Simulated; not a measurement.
Species: the berkelium ion Bk62+. Configuration: [Ar] 3d10 4s2 4p5 (the NIST ground configuration).

All-electron calculation, scalar-relativistic Kohn-Sham, PBE, spin-unpolarised, spherical densities, point nucleus. Program: a radial shooting solver on a logarithmic mesh with Libxc functionals.

Energy parts (hartree):
| part | energy |
|---|---|
| total | -28845.1477 |
| kinetic | 35479.3855 |
| electron-nucleus | -68742.2060 |
| Hartree | 4785.3517 |
| exchange-correlation | -367.6789 |

Orbitals (lengths in bohr, moments of r in powers of bohr; r(90%) holds 90 % of the orbital's charge):
| orbital | occ. | eigenvalue (hartree) | <1/r> | r(90%) | <r^2> | <r> |
|---|---|---|---|---|---|---|
| 1s | 2 | -5002.892 | 136.1 | 0.0234 | 0.0002237 | 0.01257 |
| 2s | 2 | -1065.803 | 32.12 | 0.0825 | 0.003312 | 0.05269 |
| 2p | 6 | -892.2736 | 25.89 | 0.0817 | 0.003057 | 0.04991 |
| 3s | 2 | -369.8631 | 11.95 | 0.197 | 0.02069 | 0.1344 |
| 3p | 6 | -321.7769 | 10.23 | 0.208 | 0.02245 | 0.1392 |
| 3d | 10 | -285.2974 | 9.424 | 0.194 | 0.01853 | 0.1263 |
| 4s | 2 | -177.9935 | 5.788 | 0.379 | 0.08056 | 0.2675 |
| 4p | 5 | -160.1590 | 5.143 | 0.402 | 0.08988 | 0.2816 |

The highest occupied level is 4p at -4358.1 eV. Summed over all electrons, <r^2> = 0.9973 bohr^2, which gives a Langevin (diamagnetic) susceptibility term of -0.79 x 10^-6 cm^3/mol. The density falls to 0.001 e/bohr^3 at r = 0.74 bohr.

The calculation behind this needed 0.1 s of wall time on one thread (processor not recorded).
